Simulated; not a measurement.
Results of a calculation; reference values are marked as such.
Pr3+, 56 electrons, occupied as [Xe] 4f2.

Code: a radial shooting solver on a logarithmic mesh with Libxc functionals. Model: scalar-relativistic Kohn-Sham, LDA (Slater exchange, Perdew-Wang correlation), spin-unpolarised, spherical densities, finite nucleus; Fermi nuclear charge, rms radius 4.8919 fm.

Energy parts (hartree):
total: -9228.7197
kinetic: 9798.4476
electron-nucleus: -22334.2153
Hartree: 3515.0774
exchange-correlation: -208.0294

Orbitals (lengths in bohr, moments of r in powers of bohr; <r^-3> diverges for s and p1/2; r(max) is where P^2 peaks):
| orbital | occ. | eigenvalue (hartree) | <r^-3> | <r> | r(max) | <r^2> |
|---|---|---|---|---|---|---|
| 1s | 2 | -1536.117 | - | 0.02411 | 0.01543 | 0.0007908 |
| 2s | 2 | -248.1142 | - | 0.1031 | 0.08734 | 0.01255 |
| 2p | 6 | -222.2489 | 8473 | 0.09058 | 0.07029 | 0.01001 |
| 3s | 2 | -54.41962 | - | 0.2727 | 0.2494 | 0.08498 |
| 3p | 6 | -46.22452 | 1710 | 0.2707 | 0.2441 | 0.08494 |
| 3d | 10 | -34.68166 | 234.1 | 0.2477 | 0.2004 | 0.07226 |
| 4s | 2 | -11.70217 | - | 0.6217 | 0.5786 | 0.4363 |
| 4p | 6 | -9.01623 | 373.7 | 0.6581 | 0.6038 | 0.4925 |
| 4d | 10 | -5.17000 | 42.15 | 0.7233 | 0.6341 | 0.6067 |
| 4f | 2 | -1.10714 | 4.970 | 1.011 | 0.6766 | 1.310 |
| 5s | 2 | -2.41873 | - | 1.466 | 1.331 | 2.409 |
| 5p | 6 | -1.73446 | 57.28 | 1.677 | 1.495 | 3.171 |

The highest occupied level is 4f at -30.127 eV. For comparison, the ionisation energy in NIST's Atomic Spectra Database is 38.98 eV (semi-empirical). In exact Kohn-Sham theory the highest level is minus the ionisation energy, but local and semilocal functionals leave it too shallow, through self-interaction and a potential that decays too fast; potentials with the right tail come closer. Summed over all electrons, <r^2> = 37.85 bohr^2, which gives a Langevin (diamagnetic) susceptibility term of -30 x 10^-6 cm^3/mol. The electron density at the nucleus is 4.318e+05 e/bohr^3 (large components only). The density falls to 0.001 e/bohr^3 at r = 3.42 bohr.

Beside tabulated values, note that spin-unpolarised runs miss the spin-polarisation part of the exchange energy of open shells.

Cost: the calculation behind this took 0.11 s of wall time on one thread (processor not recorded).
